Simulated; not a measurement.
Harmonic frequencies (cm⁻¹) at PBE0-D4/def2-TZVP from the program: 33, 88, 104, 189, 239, 273, 303, 332, 391, 432, 530, 746, 767, 779, 825, 836, 888, 906, 931, 955, 2246, 2261, 3884, 3915.

Each molecule was computed in one conformer, which needn't be the lowest.

**Question.** Which molecule is it?
A. `O[Si@H](Cl)[Si@@H](O)F`
B. `O[SiH](F)O[SiH2]Cl`
C. `F[Si](F)(Cl)N[SiH2]Cl`
D. `F[SiH2]C#C[SiH2]Cl`

**Answer.** A.

Wall-clock times of runs on species here: PBE0-D4/def2-TZVP vibrational analysis (4 runs), 67 s to 4 min each. They ran on 3 to 4 threads of various AMD EPYC, Arm Neoverse and Intel Xeon processors (where recorded), plus one NVIDIA H100 GPU for one of the runs. Some shared hosts and GPUs; development build.
